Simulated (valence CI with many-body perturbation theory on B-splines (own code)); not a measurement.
# Bk63+: electric-dipole lines

Calculated by configuration interaction combined with many-body perturbation theory (CI+MBPT): six valence electrons over a frozen Dirac-Fock core [Ar] 3d10, a basis of 9 s, 9 p, 8 d, 6 f, 3 g, 1 h functions for each j, with the one-electron correlation potential Σ1 (screened to all orders), the two-electron term Σ2, the three-electron term Σ3, Breit, model QED; selected single and double excitations, second order for the rest, scaled by the run's own slope (own B-spline code, finite nucleus).

No measured spectrum was set against this ion. As an estimate, large intervals hold to a few tenths of a per cent, small ones and those within an open d or f shell to about a per cent. Among the levels kept, up to 690 cm⁻¹ of a level comes from second order outside the variational space, and about a tenth of that is noise between levels of different J, which matters for small intervals.

Lines 51 to 100 of 184 in falling wavelength, among levels below 5646.8 × 10³ cm⁻¹, chosen from the strongest by gf and those to the six lowest levels. Wavelengths and rates use the calculated energies. Electric multipoles are in the length gauge with retardation, E1 and E2 with the static RPA response of the core. Weak lines are less certain than strong ones. Lines between different terms over intervals too small for the method are left out, as are lines whose strength nearly cancels. The highest levels of a list are the least certain.

Levels are named by their leading jj configuration (3d3/2^4 stands for four electrons in 3d with j = 3/2), which in mixed levels can hold well under half, so a name can repeat and another be missing. Letters in brackets count levels of one name in rising energy.

```
λ vac (nm)                               Upper                           Lower   A (s⁻¹)  S (a.u.)
     13.03  (4s^2 4p1/2 4p3/2^2 4d3/2) J=1 [b]  (4s^2 4p1/2^2 4d3/2 4d5/2) J=1  3.42e+06  1.12e-05
     12.83  (4s^2 4p1/2 4p3/2^2 4d3/2) J=2 [c]  (4s^2 4p1/2^2 4d3/2 4d5/2) J=2  3.73e+06  1.94e-05
     12.81  (4s^2 4p1/2 4p3/2^2 4d3/2) J=3 [b]  (4s^2 4p1/2^2 4d3/2 4d5/2) J=4  4.35e+05  3.16e-06
     12.50  (4s^2 4p1/2 4p3/2^2 4d3/2) J=1 [b]  (4s^2 4p1/2^2 4d3/2 4d5/2) J=2  4.36e+06  1.26e-05
     12.37  (4s^2 4p1/2 4p3/2^2 4d3/2) J=3 [b]  (4s^2 4p1/2^2 4d3/2 4d5/2) J=3  2.81e+06  1.84e-05
     12.34            (4s 4p1/2^2 4p3/2^3) J=1      (4s^2 4p1/2^2 4d3/2^2) J=0  5.07e+05  1.41e-06
     12.07  (4s^2 4p1/2 4p3/2^2 4d3/2) J=2 [c]  (4s^2 4p1/2^2 4d3/2 4d5/2) J=3  3.24e+06  1.40e-05
     11.36  (4s^2 4p1/2 4p3/2^2 4d3/2) J=1 [c]  (4s^2 4p1/2^2 4d3/2 4d5/2) J=2  6.21e+05  1.35e-06
     9.393          (4s^2 4p1/2^2 4d3/2^2) J=2  (4s^2 4p1/2^2 4p3/2 4d5/2) J=1  4.47e+07  9.15e-05
     8.986          (4s^2 4p1/2^2 4d3/2^2) J=2  (4s^2 4p1/2^2 4p3/2 4d5/2) J=3  7.69e+07  1.38e-04
     8.630  (4s^2 4p1/2 4p3/2^2 4d3/2) J=1 [a]      (4s^2 4p1/2^2 4d3/2^2) J=0  2.66e+06  2.53e-06
     8.499          (4s^2 4p1/2^2 4d3/2^2) J=0  (4s^2 4p1/2^2 4p3/2 4d5/2) J=1  1.50e+07  4.53e-06
     8.124          (4s^2 4p1/2^2 4d3/2^2) J=2  (4s^2 4p1/2^2 4p3/2 4d5/2) J=2  1.68e+07  2.22e-05
     7.882  (4s^2 4p1/2 4p3/2^2 4d3/2) J=2 [a]      (4s^2 4p1/2^2 4d3/2^2) J=2  5.28e+06  6.38e-06
     7.603  (4s^2 4p1/2 4p3/2^2 4d3/2) J=3 [a]      (4s^2 4p1/2^2 4d3/2^2) J=2  2.84e+07  4.31e-05
     7.600            (4s^2 4p1/2 4p3/2^3) J=1  (4s^2 4p1/2^2 4p3/2 4d3/2) J=1  8.14e+06  5.29e-06
     7.541            (4s^2 4p1/2 4p3/2^3) J=1  (4s^2 4p1/2^2 4p3/2 4d3/2) J=0  8.20e+06  5.21e-06
     7.536            (4s 4p1/2^2 4p3/2^3) J=2        (4s^2 4p1/2 4p3/2^3) J=2  2.56e+10  2.71e-02
     7.342            (4s^2 4p1/2 4p3/2^3) J=2  (4s^2 4p1/2^2 4p3/2 4d3/2) J=3  2.86e+06  2.79e-06
     7.341            (4s^2 4p1/2 4p3/2^3) J=1  (4s^2 4p1/2^2 4p3/2 4d3/2) J=2  1.57e+06  9.18e-07
     7.325            (4s^2 4p1/2 4p3/2^3) J=2  (4s^2 4p1/2^2 4p3/2 4d3/2) J=1  4.35e+07  4.22e-05
     7.265            (4s 4p1/2^2 4p3/2^3) J=2        (4s^2 4p1/2 4p3/2^3) J=1  3.30e+10  3.12e-02
     7.084            (4s^2 4p1/2 4p3/2^3) J=2  (4s^2 4p1/2^2 4p3/2 4d3/2) J=2  1.97e+07  1.73e-05
     6.880  (4s^2 4p1/2 4p3/2^2 4d3/2) J=1 [b]      (4s^2 4p1/2^2 4d3/2^2) J=0  3.92e+07  1.89e-05
     6.776            (4s 4p1/2^2 4p3/2^3) J=1        (4s^2 4p1/2 4p3/2^3) J=2  8.20e+10  3.78e-02
     6.559  (4s^2 4p1/2 4p3/2^2 4d3/2) J=3 [b]      (4s^2 4p1/2^2 4d3/2^2) J=2  3.08e+07  3.00e-05
     6.557            (4s 4p1/2^2 4p3/2^3) J=1        (4s^2 4p1/2 4p3/2^3) J=1  1.69e+10  7.06e-03
     6.473  (4s^2 4p1/2 4p3/2^2 4d3/2) J=2 [c]      (4s^2 4p1/2^2 4d3/2^2) J=2  2.66e+07  1.78e-05
     6.387  (4s^2 4p1/2 4p3/2^2 4d3/2) J=1 [b]      (4s^2 4p1/2^2 4d3/2^2) J=2  3.22e+06  1.24e-06
     5.489  (4s^2 4p1/2 4p3/2^2 4d3/2) J=2 [a]        (4s^2 4p1/2 4p3/2^3) J=2  9.61e+09  3.92e-03
     5.483  (4s^2 4p1/2 4p3/2^2 4d3/2) J=1 [a]        (4s^2 4p1/2 4p3/2^3) J=2  3.26e+10  7.95e-03
     5.468      (4s^2 4p1/2^2 4d3/2 4d5/2) J=3  (4s^2 4p1/2^2 4p3/2 4d5/2) J=3  8.61e+09  4.86e-03
     5.464      (4s^2 4p1/2^2 4d3/2 4d5/2) J=2  (4s^2 4p1/2^2 4p3/2 4d5/2) J=1  1.24e+10  5.00e-03
     5.385      (4s^2 4p1/2^2 4d3/2 4d5/2) J=4  (4s^2 4p1/2^2 4p3/2 4d5/2) J=3  5.08e+09  3.53e-03
     5.369      (4s^2 4p1/2^2 4d3/2 4d5/2) J=1  (4s^2 4p1/2^2 4p3/2 4d5/2) J=1  1.02e+10  2.34e-03
     5.357      (4s^2 4p1/2^2 4p3/2 4d3/2) J=1      (4s^2 4p1/2^2 4p3/2^2) J=0  2.23e+10  5.08e-03
     5.352  (4s^2 4p1/2 4p3/2^2 4d3/2) J=3 [a]        (4s^2 4p1/2 4p3/2^3) J=2  1.26e+10  6.70e-03
     5.344  (4s^2 4p1/2 4p3/2^2 4d3/2) J=2 [a]        (4s^2 4p1/2 4p3/2^3) J=1  3.29e+09  1.24e-03
     5.339  (4s^2 4p1/2 4p3/2^2 4d3/2) J=1 [a]        (4s^2 4p1/2 4p3/2^3) J=1  8.83e+09  1.99e-03
     5.324      (4s^2 4p1/2^2 4d3/2 4d5/2) J=2  (4s^2 4p1/2^2 4p3/2 4d5/2) J=3  1.91e+10  7.12e-03
     5.315      (4s^2 4p1/2 4p3/2^2 4d3/2) J=0        (4s^2 4p1/2 4p3/2^3) J=1  6.69e+10  4.96e-03
     5.222          (4s^2 4p1/2^2 4d3/2^2) J=2  (4s^2 4p1/2^2 4p3/2 4d3/2) J=3  2.78e+10  9.76e-03
     5.213          (4s^2 4p1/2^2 4d3/2^2) J=2  (4s^2 4p1/2^2 4p3/2 4d3/2) J=1  3.31e+10  1.16e-02
     5.192      (4s^2 4p1/2^2 4p3/2 4d3/2) J=2      (4s^2 4p1/2^2 4p3/2^2) J=2  3.40e+10  1.17e-02
     5.136      (4s^2 4p1/2^2 4d3/2 4d5/2) J=3  (4s^2 4p1/2^2 4p3/2 4d5/2) J=2  2.36e+10  1.10e-02
     5.090          (4s^2 4p1/2^2 4d3/2^2) J=2  (4s^2 4p1/2^2 4p3/2 4d3/2) J=2  3.65e+10  1.19e-02
     5.070      (4s^2 4p1/2^2 4p3/2 4d3/2) J=1      (4s^2 4p1/2^2 4p3/2^2) J=2  5.78e+10  1.12e-02
     5.061      (4s^2 4p1/2^2 4p3/2 4d3/2) J=3      (4s^2 4p1/2^2 4p3/2^2) J=2  8.66e+09  3.88e-03
     5.050  (4s^2 4p1/2 4p3/2^2 4d3/2) J=2 [b]        (4s^2 4p1/2 4p3/2^3) J=2  1.12e+10  3.55e-03
     5.009      (4s^2 4p1/2^2 4d3/2 4d5/2) J=2  (4s^2 4p1/2^2 4p3/2 4d5/2) J=2  8.99e+08  2.79e-04
```

The run behind this took 12 min of wall time on one thread of Intel Xeon at 2.3 GHz. The host was shared, so the time is rough.
